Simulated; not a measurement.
Values are calculated unless marked as measured or tabulated.
Coulomb parameter of the 5f shell of the berkelium ion Bk2+ in the model configuration [Rn] 5f8 7s1, as a second difference U = [E(n + 0.5) + E(n - 0.5) - 2 E(n)] / (0.5)^2 with all orbitals relaxed. "Bare": the charge of the atom changes with n. "Screened": the 7s shell takes up the change at fixed total charge, which measures U(5f,5f) + U(7s,7s) - 2 U(5f,7s). Code: a radial shooting solver on a logarithmic mesh with Libxc functionals. Model: scalar-relativistic Kohn-Sham, PBE, spin-unpolarised, spherical densities, finite nucleus; Fermi nuclear charge, rms radius 5.82 fm (estimated from 0.836 A^(1/3) + 0.57 fm).

case              configuration  E - E(n) (eV)
start              [Rn] 5f8 7s1          0.000
bare +0.5        [Rn] 5f8.5 7s1         -9.926
bare -0.5        [Rn] 5f7.5 7s1         13.455
screened +0.5  [Rn] 5f8.5 7s0.5         -2.696
screened -0.5  [Rn] 5f7.5 7s1.5          3.754

U(bare) = 14.118 eV, U(screened by 7s) = 4.232 eV, against the Slater integral F0(5f,5f) = 21.267 eV with frozen orbitals.

Run times: 5 timed runs behind this took 0.14 to 0.17 s of wall time each (median 0.15 s), on one thread (processor not recorded).
